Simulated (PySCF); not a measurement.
PBE against PBE0 for molecules with a metal or metalloid centre: HOMO–LUMO gap of the Kohn–Sham levels.

Values in eV, from PySCF. Where two bases are given, the first is that of PBE. PBE0 is a level with its own limits.

```
system                                    basis   PBE  PBE0  PBE − PBE0
------------------------------------  ---------  ----  ----  ----------
Sn(Me)(OH)2(OMe) singlet              def2-TZVP  4.21  6.77       -2.57
Al(H)2(OH) singlet                    def2-TZVP  5.02  7.16       -2.14
N[SiH2][SiH2]F singlet                def2-TZVP  4.41  6.53       -2.12
B(Me)(OH)2 singlet                    def2-TZVP  6.99  9.37       -2.39
CO[Si](C)(OC)[Si](O)(O)O singlet       def2-SVP  5.37  7.62       -2.25
Si(Me)(NH2)3 singlet                  def2-TZVP  5.27  7.51       -2.24
Ga(F)3(NH3) singlet                   def2-TZVP  6.60  9.59       -2.98
Al(OMe)2(NH2) singlet                 def2-TZVP  4.87  7.17       -2.30
Mg(Br)(NH2) singlet                   def2-TZVP  3.27  5.34       -2.07
Ge(Br)(Et)2(Vi) singlet                def2-SVP  4.92  7.12       -2.21
Ge(Et)(Vi)(OH)2 singlet                def2-SVP  4.98  7.46       -2.48
C[SiH2][SiH2][SiH2]N singlet          def2-TZVP  4.53  6.55       -2.02
Si(H)(Me)(OMe)2 singlet               def2-TZVP  6.81  9.13       -2.31
Sn(F)(Br)(Me)2 singlet                def2-TZVP  4.95  7.14       -2.19
Si(F)(OH)2(SiH3) singlet              def2-TZVP  6.42  8.59       -2.17
Cd(NH2)(SiH3) singlet                 def2-TZVP  3.70  5.65       -1.95
Te(Et)(NH2) singlet                   def2-TZVP  3.21  5.13       -1.92
Se(Cl)(OH) singlet                    def2-TZVP  2.60  4.77       -2.17
Ge(F)2(OH)(NH2) singlet               def2-TZVP  5.63  8.24       -2.61
B(H)3 singlet                         def2-TZVP  5.38  7.92       -2.54
Ta(O)(Cl)3 singlet                    def2-TZVP  4.75  6.94       -2.19
Si(Me)(Et)(OH)2 singlet               def2-TZVP  6.40  8.57       -2.17
Si(H)(Me)(Vi)(NH2) singlet            def2-TZVP  4.61  7.02       -2.41
C[Si](C)([O][GeH3])[O][GeH3] singlet   def2-SVP  5.77  8.03       -2.26
```

The mean difference from PBE0 is -2.28 eV (median -2.22) and the mean absolute one 2.28 eV (median 2.22); PBE lies above in 0 and below in 24 of 24 cases. It is closest for Te(Et)(NH2) singlet (-1.92), Cd(NH2)(SiH3) singlet (-1.95), C[SiH2][SiH2][SiH2]N singlet (-2.02) and furthest off for Ga(F)3(NH3) singlet (-2.98), Ge(F)2(OH)(NH2) singlet (-2.61), Sn(Me)(OH)2(OMe) singlet (-2.57).
